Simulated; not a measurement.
Program: an electronic-structure code. Geometries: PBE0-D4/def2-TZVP. ΔE: electronic, gas phase. CBS: MP2 limit from def2 TZ/QZ plus the TZ coupled-cluster correction, frozen cores. This one scheme is used for every species. DFT in def2-TZVPP. B3LYP here is the variant with VWN-RPA as its local correlation; programs differ in this. HSE06 is defined as in plane-wave codes. One conformer a species, not always the lowest.

Reaction (substitution at a C–C bond): `C[SiH2]C(C)O` + NH₃ → `C[SiH2]C(N)O` + CH₄

| level | ΔE (kJ/mol) | difference from CCSD(T)/CBS |
| --- | --- | --- |
| LDA (SPW92) | -0.7 | -10.7 |
| PBE-D4 | 2.7 | -7.3 |
| revPBE-D4 | 3.2 | -6.8 |
| BLYP-D4 | 0.9 | -9.1 |
| r2SCAN-D4 | 3.9 | -6.1 |
| PBE0-D4 | 4.9 | -5.1 |
| B3LYP-D4 | 2.7 | -7.3 |
| r2SCANh-D4 | 4.6 | -5.4 |
| r2SCAN0-D4 | 5.3 | -4.7 |
| HSE06-D4 | 4.9 | -5.1 |
| BHLYP-D4 | 4.1 | -5.9 |
| ωB97X-V | 4.4 | -5.6 |
| ωB97M-V | 5.3 | -4.7 |
| B2PLYP | 4.0 | -6.0 |
| PBE-QIDH | 6.9 | -3.1 |
| PBE | 1.6 | -8.4 |
| r2SCAN | 3.5 | -6.5 |
| PBE0 | 3.9 | -6.1 |
| B3LYP | 1.0 | -9.0 |
| r2SCANh | 4.1 | -5.9 |
| r2SCAN0 | 4.8 | -5.2 |
| HSE06 | 3.8 | -6.2 |
| BHLYP | 2.6 | -7.4 |
| CAM-B3LYP | 1.0 | -9.0 |
| LC-ωPBE | 4.6 | -5.4 |
| RPA@PBE/def2-TZVPP | 8.2 | -1.8 |
| HF/def2-SVP | -6.5 | -16.5 |
| MP2/def2-SVP | -1.1 | -11.1 |
| CCSD/def2-SVP | -2.1 | -12.1 |
| HF/def2-TZVPP | 3.3 | -6.7 |
| MP2/def2-TZVPP | 9.6 | -0.4 |
| SCS-MP2/def2-TZVPP | 8.4 | -1.6 |
| CCSD/def2-TZVPP | 8.2 | -1.8 |
| CCSD(T)/def2-TZVPP | 8.0 | -2.0 |
| HF/def2-QZVPP | 3.9 | -6.1 |
| MP2/def2-QZVPP | 11.0 | 1.0 |
| SCS-MP2/def2-QZVPP | 9.8 | -0.2 |
| HF/CBS(def2) | 4.0 | -6.0 |
| MP2/CBS(def2) | 11.6 | 1.6 |
| CCSD/CBS(def2) | 10.3 | 0.3 |
| CCSD(T)/CBS | 10.0 | 0 |

Largest T1 diagnostic among the species: 0.011.

Leaving LDA and LC-ωPBE aside and taking each functional with its dispersion term where it has one, the values spread over 6.1 kJ/mol, from BLYP-D4 to PBE-QIDH. From BLYP to BHLYP (50 % exact exchange), in def2-TZVPP and without D4, ΔE moves by +3.7 kJ/mol.

CCSD(T)/CBS has its own doubt, a few kJ/mol and more with outer-core shells, so smaller differences from it don't rank the levels.

Wall-clock times of runs on species here (4 to 15 atoms): BLYP-D4/def2-TZVPP single point (4 runs), 0.25 to 3 s each; BHLYP-D4/def2-TZVPP single point (4 runs), 0.25 to 4.5 s each; r2SCAN0-D4/def2-TZVPP single point (4 runs), 0.5 to 7 s each; wB97X-V/def2-TZVPP single point (4 runs), 0.75 to 11 s each; wB97M-V/def2-TZVPP single point (4 runs), 0.9 to 17 s each; CCSD(T)/def2-TZVPP single point (4 runs), 0.55 s to 18 min each. They ran on 2 to 4 threads of various AMD EPYC and Arm Neoverse processors (where recorded). Some hosts were shared, and the program was a development build.
